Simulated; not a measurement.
Reactions of CH$_{5}$BFN (`CB(N)F`).

Calculated with an electronic-structure code (gas phase, PBE0-D4/def2-TZVP geometries, no zero-point term in ΔE). CCSD(T)/CBS adds triple-zeta CCSD(T) − MP2 to the extrapolated MP2 energy (def2 sets, frozen cores). This one scheme is used for every species. Functionals use def2-TZVPP. For Br, Ga, Se outer-core shells are correlated without core-valence functions, which leaves a few kJ/mol of doubt a bond. Scalar relativity is left out up to krypton. One conformer a species, not always the lowest.

```tsv
reaction	ωB97X-V (eV)
`CB(N)F` → `NBCF`	2.30
`CB(N)F` + CH₃NH₂ → `CNB(C)N` + H–F	0.56
`CB(N)F` + H₂O → `NB(O)F` + CH₄	-1.14
`CB(N)F` + `BN` → `BNB(C)N` + H–F	0.75
`CB(N)F` + PH₃ → `CB(N)P` + H–F	1.38
`CB(N)F` + `[GaH3]` → `C[B](N)[GaH2]` + H–F	1.72
`CB(N)F` + CH₃OH → `COB(N)F` + CH₄	-1.23
`CB(N)F` + NH₃ → `CB(N)N` + H–F	0.60
`CB(N)F` + H₂Se → `CB(F)[SeH]` + NH₃	0.62
`CB(N)F` + HBr → `CB(N)Br` + H–F	0.60
```

Problem. Give the CCSD(T)/CBS values in the same order. (Best estimate.)

Solution. The calculation gave: 2.38, 0.47, -1.10, 0.64, 1.27, 1.55, -1.22, 0.53, 0.56, 0.48 eV.

Largest T1 diagnostic: 0.013, for `C[B](N)[GaH2]`.

Wall-clock times of runs on species here (2 to 14 atoms): PBE0-D4/def2-TZVPP single point (22 runs), 0.15 to 5.5 s each; PBE0-D4/def2-TZVP vibrational analysis (20 runs), 0.8 s to 5.3 min each. They ran on 2 to 4 threads of various AMD EPYC, Arm Neoverse and Intel Xeon processors (where recorded). Some hosts were shared, and the program was a development build.
